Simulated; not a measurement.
Values are calculated unless marked as measured or tabulated.
Cm48+, configuration [Kr] 4d10 4f2.

Code: a radial shooting solver on a logarithmic mesh with Libxc functionals. Model: Dirac Kohn-Sham, PBE, spin-unpolarised, spherical densities, finite nucleus; open shells fill j = l - 1/2 first; Fermi nuclear charge, rms radius 5.8153 fm.

Energy parts (Ry):
total: -59638.4900
kinetic: 75425.6432
electron-nucleus: -147583.7032
Hartree: 13370.2600
exchange-correlation: -850.6899

Orbitals (lengths in bohr, moments of r in powers of bohr; r(90%) holds 90 % of the orbital's charge):
| orbital | occ. | eigenvalue (Ry) | <r^4> | r(90%) |
|---|---|---|---|---|
| 1s1/2 | 2 | -9598.510 | 1.560e-07 | 0.0238 |
| 2s1/2 | 2 | -1955.129 | 0.00002068 | 0.0840 |
| 2p1/2 | 2 | -1895.941 | 0.00001164 | 0.0724 |
| 2p3/2 | 4 | -1547.582 | 0.00002366 | 0.0867 |
| 3s1/2 | 2 | -620.0735 | 0.0007139 | 0.203 |
| 3p1/2 | 2 | -592.9713 | 0.0005979 | 0.195 |
| 3p3/2 | 4 | -510.6614 | 0.0009864 | 0.220 |
| 3d3/2 | 4 | -468.0975 | 0.0006128 | 0.196 |
| 3d5/2 | 6 | -451.7736 | 0.0007044 | 0.203 |
| 4s1/2 | 2 | -266.6171 | 0.01158 | 0.404 |
| 4p1/2 | 2 | -254.2841 | 0.01127 | 0.402 |
| 4p3/2 | 4 | -228.8883 | 0.01664 | 0.443 |
| 4d3/2 | 4 | -209.6732 | 0.01528 | 0.436 |
| 4d5/2 | 6 | -204.7170 | 0.01686 | 0.446 |
| 4f5/2 | 2 | -181.3782 | 0.01219 | 0.415 |
| 4f7/2 | 0 | -179.8612 | 0.01272 | 0.419 |

The highest occupied level is 4f5/2 at -2467.8 eV. Summed over all electrons, <r^2> = 2.424 bohr^2, which gives a Langevin (diamagnetic) susceptibility term of -1.92 x 10^-6 cm^3/mol. For comparison, the ionisation energy in NIST's Atomic Spectra Database is 2490 eV (theoretical). In exact Kohn-Sham theory the highest level is minus the ionisation energy, but local and semilocal functionals leave it too shallow, through self-interaction and a potential that decays too fast; potentials with the right tail come closer. The electron density at the nucleus is 8.658e+06 e/bohr^3. The density falls to 0.001 e/bohr^3 at r = 0.88 bohr.

Beside tabulated values, note that spin-unpolarised runs miss the spin-polarisation part of the exchange energy of open shells.

The run behind this took 0.14 s of wall time on one thread (processor not recorded).
